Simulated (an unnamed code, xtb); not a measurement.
## CH2FGaS: which of two structures lies lower

Structure X is `FC[S][Ga]`, a singlet and structure Y is a singlet given by its coordinates. Both are isolated molecules in the gas phase, relaxed with B3LYP-D3(BJ)/def2-SVP; the shapes shown needn't be the lowest conformers.

X (Å):

```
atom    x (Å)    y (Å)    z (Å)
   C  -0.9149  -1.4062  -0.5372
   F  -2.0269  -0.5811  -0.7965
  Ga  -0.5724   1.5486  -1.1069
   S   0.6249  -0.4471  -0.6033
   H  -1.0631  -1.8438   0.4614
   H  -0.9168  -2.1999  -1.2992
```

Y (Å):

```csv
atom,x (Å),y (Å),z (Å)
C,0.2076,-0.0100,0.0755
F,0.6456,0.9777,0.9129
Ga,-1.6901,-0.1355,-0.3793
S,-0.0668,0.5573,-1.7028
H,0.8853,-0.8715,0.1405
H,-3.2191,-0.3025,-0.3601
```

Close contacts (Å): C1–F2 1.37, C1–Ga3 1.96, C1–S4 1.89, Ga3–S4 2.21, C1–H5 1.10, Ga3–H6 1.54.

Which of the two would you expect CCSD(T)/def2-TZVP electronic energies to favour?

Structure X; the calculation gives E(Y) − E(X) = +30.9 kcal/mol.

Level by level:

| level | geometry | E(Y) − E(X) (kcal/mol) | departure from the last row (kcal/mol) | job, with rough time for the two |
| --- | --- | --- | --- | --- |
| B3LYP-D3(BJ)/def2-SVP | B3LYP-D3(BJ)/def2-SVP | +39.1 | +8.2 | optimisation, 22 s |
| HF/def2-TZVP | B3LYP-D3(BJ)/def2-SVP | +40.6 | +9.7 | part of the CCSD(T) run |
| MP2/def2-TZVP | B3LYP-D3(BJ)/def2-SVP | +28.6 | −2.3 | part of the CCSD(T) run |
| CCSD(T)/def2-TZVP | B3LYP-D3(BJ)/def2-SVP | +30.9 |  | single point, 91 s |

The levels shown agree on the order. The largest departure from CCSD(T)/def2-TZVP is that of HF/def2-TZVP, 9.7 kcal/mol. Levels run at GFN2-xTB geometries aren't shown.

With harmonic frequencies from B3LYP-D3(BJ)/def2-SVP (ideal gas, rigid rotor, one conformer each, 298.15 K, 1 atm): on the last row, ΔE + ΔZPE = +27.9, ΔH = +27.7, ΔG = +28.6 kcal/mol.

The correlated steps freeze 16 core orbitals; the filled d shell of Ga is correlated, in a basis made for valence electrons. Mirror images aren't counted in ΔG. Codes used: unnamed code; the last row on 2 threads of Arm Neoverse V1 on a shared host.
